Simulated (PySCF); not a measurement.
Ligand exchange on a metal centre used in film growth or etching (Zn NH2-N(CH3)2). All species are isolated molecules in the gas phase. One relaxed conformer stands for each flexible species; it need not be the lowest.

The charge on the central atom (Mulliken) from two functionals at the same geometries (PBE-D3(BJ)/def2-SVP), both in PySCF: PBE-D3(BJ)/def2-TZVP and TPSSh-D3(BJ)/def2-TZVP. 

```tsv
species	PBE-D3(BJ)/def2-TZVP (e)
0 of 2 NH2 replaced by N(CH3)2 ([Zn(NH2)2])	0.34
1 of 2 NH2 replaced by N(CH3)2	0.20
2 of 2 NH2 replaced by N(CH3)2 ([Zn(N(CH3)2)2])	0.04
```

### Question
What does TPSSh-D3(BJ)/def2-TZVP give for each?

### Answer

- 0 of 2 NH2 replaced by N(CH3)2 ([Zn(NH2)2]): 0.43
- 1 of 2 NH2 replaced by N(CH3)2: 0.30
- 2 of 2 NH2 replaced by N(CH3)2 ([Zn(N(CH3)2)2]): 0.16
Over these rows, drawn at random from the members with no instability flagged (it was tested for open shells, ions and some series alone), PBE minus TPSSh-D3(BJ): mean -0.10 e, from -0.11 e to -0.09 e.
